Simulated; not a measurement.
Reactions of CH8OSSi2 (`C[Si](O)([SiH3])S`).

Isolated molecules relaxed with PBE0-D4/def2-TZVP; ΔE leaves out vibrations. CCSD(T)/CBS is the MP2 limit (def2-TZVPP, def2-QZVPP) plus CCSD(T) − MP2 in def2-TZVPP, frozen cores. This one scheme is used for every species. Functionals use def2-TZVPP. Triplets are unrestricted, without spin–orbit coupling. Elements past krypton have def2 core potentials. For Te outer-core shells are correlated without core-valence functions, which leaves a few kJ/mol of doubt a bond. One conformer a species, not always the lowest.

```json
{"reaction": "`C[Si](O)([SiH3])S` + `OB(O)[TeH]` → `OB(O)[Te][SiH3]` + `C[SiH](O)S`", "CCSD/CBS(def2) (kcal/mol)": "-17.3", "MP2/CBS(def2) (kcal/mol)": "-19.9", "B2PLYP (kcal/mol)": "-17.2", "HF/CBS(def2) (kcal/mol)": "-18.3"}
{"reaction": "`C[Si](O)([SiH3])S` + H₂ → `C[SiH](O)[SiH3]` + H₂S", "CCSD/CBS(def2) (kcal/mol)": "12.5", "MP2/CBS(def2) (kcal/mol)": "16.7", "B2PLYP (kcal/mol)": "12.3", "HF/CBS(def2) (kcal/mol)": "6.9"}
{"reaction": "`C[Si](O)([SiH3])S` → `[CH2]` (triplet) + `O[SiH]([SiH3])S`", "CCSD/CBS(def2) (kcal/mol)": "114.2", "MP2/CBS(def2) (kcal/mol)": "120.9", "B2PLYP (kcal/mol)": "114.4", "HF/CBS(def2) (kcal/mol)": "80.1"}
{"reaction": "`C[Si](O)([SiH3])S` + `CO[SiH2]S` → `CO[SiH2]S[SiH3]` + `C[SiH](O)S`", "CCSD/CBS(def2) (kcal/mol)": "-17.6", "MP2/CBS(def2) (kcal/mol)": "-19.9", "B2PLYP (kcal/mol)": "-17.2", "HF/CBS(def2) (kcal/mol)": "-18.9"}
{"reaction": "`C[Si](O)([SiH3])S` + `SBS` → `C[SiH](O)[SiH3]` + `SB(S)S`", "CCSD/CBS(def2) (kcal/mol)": "6.2", "MP2/CBS(def2) (kcal/mol)": "5.8", "B2PLYP (kcal/mol)": "5.9", "HF/CBS(def2) (kcal/mol)": "6.5"}
{"reaction": "`C[Si](O)([SiH3])S` + H–F → `C[Si](O)(F)[SiH3]` + H₂S", "CCSD/CBS(def2) (kcal/mol)": "-19.7", "MP2/CBS(def2) (kcal/mol)": "-16.6", "B2PLYP (kcal/mol)": "-21.1", "HF/CBS(def2) (kcal/mol)": "-26.2"}
{"reaction": "`C[Si](O)([SiH3])S` + `C=C=C(O)Cl` → `C[SiH](O)S` + `C=C=C(Cl)O[SiH3]`", "CCSD/CBS(def2) (kcal/mol)": "-22.0", "MP2/CBS(def2) (kcal/mol)": "-23.1", "B2PLYP (kcal/mol)": "-22.4", "HF/CBS(def2) (kcal/mol)": "-27.2"}
{"reaction": "`C[Si](O)([SiH3])S` + H₂ → `C[SiH](O)S` + SiH₄", "CCSD/CBS(def2) (kcal/mol)": "-7.3", "MP2/CBS(def2) (kcal/mol)": "-5.5", "B2PLYP (kcal/mol)": "-8.1", "HF/CBS(def2) (kcal/mol)": "-14.6"}
{"reaction": "`C[Si](O)([SiH3])S` + `[BH2][AlH][O][SiH3]` → `[BH2][Al]([SiH3])[O][SiH3]` + `C[SiH](O)S`", "CCSD/CBS(def2) (kcal/mol)": "-3.1", "MP2/CBS(def2) (kcal/mol)": "-2.1", "B2PLYP (kcal/mol)": "-3.3", "HF/CBS(def2) (kcal/mol)": "-3.8"}
{"reaction": "`C[Si](O)([SiH3])S` → `CO[SiH]([SiH3])S`", "CCSD/CBS(def2) (kcal/mol)": "24.3", "MP2/CBS(def2) (kcal/mol)": "26.3", "B2PLYP (kcal/mol)": "23.2", "HF/CBS(def2) (kcal/mol)": "20.2"}
```

(1) Give the CCSD(T)/CBS values in the same order. (An estimate is asked.)

Largest T1 diagnostic: 0.014, for `SBS`.

Results:

(1) Computed: -17.3, 14.0, 117.2, -17.6, 6.0, -18.5, -21.2, -5.8, -3.0, 24.6 kcal/mol.

Wall-clock times of runs on species here (2 to 13 atoms): PBE0-D4/def2-TZVPP single point (21 runs), 0.05 to 14 s each on 2 to 4 threads; CCSD(T)/def2-QZVPP single point (6 runs), 0.15 to 14 s each on 2 threads, plus one NVIDIA H100 GPU for one of the runs; MP2/def2-QZVPP single point (15 runs), 11 to 96 s each on 2 to 4 threads; PBE0-D4/def2-TZVP relaxation (21 runs), 0.15 s to 4.1 min each on 2 to 4 threads, plus one NVIDIA H100 GPU for one of the runs; CCSD(T)/def2-TZVPP single point (21 runs), 0.1 s to 7.9 min each on 2 to 4 threads, plus one NVIDIA H100 GPU for one of the runs; PBE0-D4/def2-TZVP vibrational analysis (19 runs), 0.15 s to 10 min each on 2 to 4 threads, plus one NVIDIA H100 GPU for one of the runs. They ran on various AMD EPYC and Arm Neoverse processors (where recorded). Some hosts and some GPUs were shared, so the times are rough. The program was a development build.
